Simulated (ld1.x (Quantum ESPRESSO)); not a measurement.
## Pseudopotential generation for fermium (Fm): PAW, Wu–Cohen, scalar-relativistic.

The input file (ld1.x (Quantum ESPRESSO) 7.5):

```
&input
   title='Fm', zed=100., rel=1, dft='WC', iswitch=3,
   config='[Rn] 5f11 6d1 7s0 7p0',
   nld=3, rlderiv=3.95, eminld=-3.0, emaxld=5.0, deld=0.02
 /
 &inputp
   pseudotype=3, lpaw=.true., tm=.true., lloc=-2, rcloc=3.55,
   nlcc=.true., new_core_ps=.true., rcore=2.20,
   which_augfun='BESSEL', rmatch_augfun=2.55,
   file_pseudopw='Fm.UPF', file_wfcaegen='ae.wfc', file_wfcncgen='nc.wfc', file_beta='beta', file_chi='chi', file_wfcusgen='us.wfc'
 /
6
7S  1  0   0.00   0.00  2.90  3.30  0.0
7S  1  0   0.00   1.20  2.90  3.30  0.0
7P  2  1   0.00   0.00  2.70  3.65  0.0
7P  2  1   0.00   4.55  2.70  3.65  0.0
6D  3  2   1.00   0.00  2.80  3.35  0.0
6D  3  2   0.00   3.60  2.80  3.35  0.0
 &test
   configts(1)='6d1 7s0 7p0'
 /
```

Command:

```bash
ld1.x < Fm.in > Fm.out
```

Resulting log (shortened: banner, matrices, multipoles, cross overlaps and the repeated all-electron block are left out):

```
Program LD1 v.7.5
     --------------------------- All-electron run ----------------------------

     Fm
     scalar relativistic calculation

     atomic number is100.00
     dft =WC   lsd =0 sic =0 latt =0  beta=0.20 tr2=1.0E-14
     Exchange-correlation= WC
                           (   1   4  11   4   0   0   0)
     mesh =1297 r(mesh) =  98.97129 a.u. xmin = -7.00 dx = 0.01250
     1 Ry =  13.60569312 eV, c = 137.03599908

     n l     nl                  e(Ry)          e(Ha)          e(eV)
     1 0     1S 1( 2.00)    -10510.5376     -5255.2688   -143003.1489
     2 0     2S 1( 2.00)     -2031.9919     -1015.9960    -27646.6586
     2 1     2P 1( 6.00)     -1629.0944      -814.5472    -22164.9588
     3 0     3S 1( 2.00)      -527.3161      -263.6581     -7174.5017
     3 1     3P 1( 6.00)      -417.7468      -208.8734     -5683.7346
     4 0     4S 1( 2.00)      -141.6541       -70.8271     -1927.3027
     4 1     4P 1( 6.00)      -106.0489       -53.0245     -1442.8691
     3 2     3D 1(10.00)      -335.6544      -167.8272     -4566.8106
     5 0     5S 1( 2.00)       -33.6558       -16.8279      -457.9107
     5 1     5P 1( 6.00)       -22.2392       -11.1196      -302.5792
     4 2     4D 1(10.00)       -74.7776       -37.3888     -1017.4004
     6 0     6S 1( 2.00)        -5.8030        -2.9015       -78.9545
     5 2     5D 1(10.00)       -11.5200        -5.7600      -156.7377
     4 3     4F 1(14.00)       -43.1507       -21.5753      -587.0951
     6 1     6P 1( 6.00)        -3.1427        -1.5714       -42.7589
     5 3     5F 1(11.00)        -1.7840        -0.8920       -24.2726
     6 2     6D 1( 1.00)        -1.0682        -0.5341       -14.5341
     7 0     7S 1( 0.00)        -1.2253        -0.6126       -16.6705
     7 1     7P 1( 0.00)        -0.7839        -0.3919       -10.6652

     final scf error:  2.5E-15 reached in  40 iterations

     Etot =  -69461.211225 Ry,  -34730.605613 Ha, -945067.923884 eV

     Ekin =   85367.476749 Ry,   42683.738375 Ha, 1161483.691335 eV
     Encl = -179120.710464 Ry,  -89560.355232 Ha,-2437061.418545 eV
     Eh   =   25388.502564 Ry,   12694.251282 Ha,  345428.174735 eV
     Exc  =   -1096.480074 Ry,    -548.240037 Ha,  -14918.371409 eV

     normalization and overlap integrals

     s(1S/1S) =  1.000000  <r> =   0.0120  <r2> =    0.0002  r(max) =   0.0069
     s(2S/2S) =  1.000000  <r> =   0.0502  <r2> =    0.0030  r(max) =   0.0421
     s(2P/2P) =  1.000000  <r> =   0.0481  <r2> =    0.0028  r(max) =   0.0372
     s(3S/3S) =  1.000000  <r> =   0.1299  <r2> =    0.0194  r(max) =   0.1203
     s(3P/3P) =  1.000000  <r> =   0.1364  <r2> =    0.0216  r(max) =   0.1249
     s(4S/4S) =  1.000000  <r> =   0.2790  <r2> =    0.0878  r(max) =   0.2678
     s(4P/4P) =  1.000000  <r> =   0.3048  <r2> =    0.1054  r(max) =   0.2886
     s(3D/3D) =  1.000000  <r> =   0.1247  <r2> =    0.0181  r(max) =   0.1023
     s(5S/5S) =  1.000000  <r> =   0.5657  <r2> =    0.3577  r(max) =   0.5392
     s(5P/5P) =  1.000000  <r> =   0.6428  <r2> =    0.4636  r(max) =   0.6110
     s(4D/4D) =  1.000000  <r> =   0.3149  <r2> =    0.1139  r(max) =   0.2922
     s(6S/6S) =  1.000000  <r> =   1.2389  <r2> =    1.7153  r(max) =   1.1273
     s(5D/5D) =  1.000000  <r> =   0.7417  <r2> =    0.6245  r(max) =   0.6753
     s(4F/4F) =  1.000000  <r> =   0.3047  <r2> =    0.1078  r(max) =   0.2484
     s(6P/6P) =  1.000000  <r> =   1.5663  <r2> =    2.7612  r(max) =   1.3769
     s(5F/5F) =  1.000000  <r> =   1.0704  <r2> =    1.3956  r(max) =   0.8145
     s(6D/6D) =  1.000000  <r> =   2.5031  <r2> =    7.2573  r(max) =   2.0034
     s(7S/7S) =  1.000000  <r> =   3.1343  <r2> =   10.9751  r(max) =   2.7727
     s(7P/7P) =  1.000000  <r> =   4.1961  <r2> =   19.6266  r(max) =   3.7899

     ------------------------ End of All-electron run ------------------------

     --------------------- Generating PAW atomic setup --------------------

      Generating local potential from pseudized AE potential:
      Matching radius rcloc =   3.5500
      Enforcing V''(0)=0 (lloc=-2)

      Local pseudo, rcloc= 3.560 Estimated cut-off energy=     2.43 Ry

      Computing core charge for nlcc:

       r > 2.21 : true rho core
      Core charge pseudized with two Bessel functions
      Integrated core pseudo-charge :  15.34
      Wfc-us  7S rcutus= 3.303  Estimated cut-off energy=     4.40 Ry
      Wfc-us  7S rcutus= 3.303  Estimated cut-off energy=     9.54 Ry
      Wfc-us  7P rcutus= 3.650  Estimated cut-off energy=     5.55 Ry
      Wfc-us  7P rcutus= 3.650  Estimated cut-off energy=     7.68 Ry
      Wfc-us  6D rcutus= 3.387  Estimated cut-off energy=    10.30 Ry
      Wfc-us  6D rcutus= 3.387  Estimated cut-off energy=    14.79 Ry

     Required augmentation: BESSEL   radius:    2.550000
     Suggested rho cutoff for augmentation:  15.00 Ry

     Estimated PAW energy =-1096.936855 Ryd

     ------------------- End of pseudopotential generation -------------------

     Computing logarithmic derivative in   3.95943
     Computing logarithmic derivative in   3.95943
     Computing the partial wave expansion
     R is outside the sphere for l=    0 j= 0.00
     R is outside the sphere for l=    0 j= 0.00
     R is outside the sphere for l=    1 j= 0.00
     R is outside the sphere for l=    1 j= 0.00
     R is outside the sphere for l=    2 j= 0.00
     R is outside the sphere for l=    2 j= 0.00

     ---------------------- Testing the pseudopotential ----------------------

     Fm
     scalar relativistic calculation

     atomic number is100.00   valence charge is  3.00
     dft = SLA  PW   WCX  PBC   lsd =0 sic =0 latt =0  beta=0.20 tr2=1.0E-14
     mesh =1297 r(mesh) =  98.97129 xmin = -7.00 dx = 0.01250

     n l     nl             e AE (Ry)        e PS (Ry)    De AE-PS (Ry)
     3 2     6D   1( 1.00)       -1.06824       -1.06824        0.00000
     1 0     7S   1( 0.00)       -1.22526       -1.22526        0.00000
     2 1     7P   1( 0.00)       -0.78388       -0.78388        0.00000

     eps = 2.6E-18  iter =  3

     Etot =  -69461.211225 Ry,  -34730.605613 Ha, -945067.923884 eV
     Etotps = -1096.936855 Ry,    -548.468428 Ha,  -14924.586231 eV

     Ekin =       7.076319 Ry,       3.538160 Ha,      96.278231 eV
     Encl =      -7.894820 Ry,      -3.947410 Ha,    -107.414498 eV
     Ehrt =       0.361719 Ry,       0.180859 Ha,       4.921437 eV
     Ecxc =   -1096.480074 Ry,    -548.240037 Ha,  -14918.371400 eV
     (Ecc =     -19.876165 Ry,      -9.938082 Ha,    -270.428997 eV)

     ---------------------- End of pseudopotential test ----------------------
```

Generation and configuration tests took about 1.2 s on one core of a shared server CPU.

Transferability test of the new file with ld1.x, input:

```
&input
   title='Fm', zed=100., rel=1, dft='WC', iswitch=2,
   config='[Rn] 5f11 6d1 7s0 7p0'
 /
 &test
   file_pseudo='Fm.UPF', nconf=8,
   configts(1)='6d1 7s0 7p0',
   configts(2)='6d1 7s2 7p0',
   configts(3)='6d1 7s1 7p0',
   configts(4)='6d1 7s1.5 7p0',
   configts(5)='6d1.5 7s1.5 7p0',
   configts(6)='6d1 7s1 7p1',
   configts(7)='6d2 7s0 7p0',
   configts(8)='6d0 7s2 7p0'
 /
```

```bash
ld1.x < Fm.test.in > Fm.test.out
```

Pseudopotential blocks of its output, shortened (energy terms left out):

```
     ---------------------- Testing the pseudopotential ----------------------

     n l     nl             e AE (Ry)        e PS (Ry)    De AE-PS (Ry)
     3 2     6D   1( 1.00)       -1.06824       -1.06824        0.00000
     1 0     7S   1( 0.00)       -1.22526       -1.22526        0.00000
     2 1     7P   1( 0.00)       -0.78388       -0.78388        0.00000

     eps = 2.6E-18  iter =  3

     Etot =  -69461.211225 Ry,  -34730.605613 Ha, -945067.923885 eV
     Etotps = -1096.936855 Ry,    -548.468428 Ha,  -14924.586231 eV

     ---------------------- End of pseudopotential test ----------------------
```

The test run then stopped with an error in new_paw_hamiltonian: “negative rho”.
